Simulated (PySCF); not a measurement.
The numbers below are computed, except where a source is named.
Si2GeH7O

Si2GeH7O is a small molecule (built as: Si site whose three back bonds go to SiH3, GeH3, H; end group O), neutral, doublet. The structure, one conformer, was relaxed in the gas phase by PBE0-D3(BJ)/def2-SVP. No frequency run checks that it is a minimum.

SMILES: [O][SiH]([SiH3])[GeH3]

```xyz
11

Si    0.017    1.047   -0.196
Si   -1.874   -0.290    0.319
Ge    1.887   -0.455   -0.238
O     0.060    1.978    1.149
H    -0.157    1.751   -1.508
H    -2.092   -1.230   -0.824
H    -1.574   -1.055    1.563
H    -3.077    0.572    0.506
H     1.894   -1.293    1.051
H     1.750   -1.388   -1.457
H     3.202    0.335   -0.351
```
(Å; atoms numbered from 1)

EPR values by unrestricted B3LYP, IGLO-III on O Si, def2-TZVP-core on Ge, pcH-1 on H (-core: s and p functions uncontracted, three tight s functions added).

(1) Predict g and the largest hyperfine couplings. Where does the spin sit?

(2) How do the isotropic couplings move with BHandHLYP?

Results:

(1) g = 2.0037, 2.0134, 2.0305. The spin sits on O4 (71 %, bonded to 1 Si) by Mulliken populations.
```csv
atom,isotope,isotropic (MHz),"dipolar, principal values (MHz)"
O4,17O,-35.5,"-201.7, 99.9, 101.8"
Si2,29Si,-114.5,"-42.6, 20.6, 22.1"
Si1,29Si,62.6,"-6.2, 1.5, 4.7"
H6,1H,45.5,"-2.9, -0.1, 3.0"
Ge3,73Ge,-25.6,"-10.5, 5.1, 5.4"
H10,1H,18.4,"-1.8, -0.1, 1.9"
```

(2) O4 -35.5 to -59.9 MHz, Si2 -114.5 to -104.3 MHz, Si1 62.6 to 77.2 MHz, H6 45.5 to 37.0 MHz.

Hyperfine couplings lack scalar relativity, which matters from Cu on.

Cost: of two timed runs behind this (inputs of 11 atoms), the shorter took 1.9 min of wall time and the longer 2 min, on one thread of Arm Neoverse V2. The hosts were shared, so the times are rough.
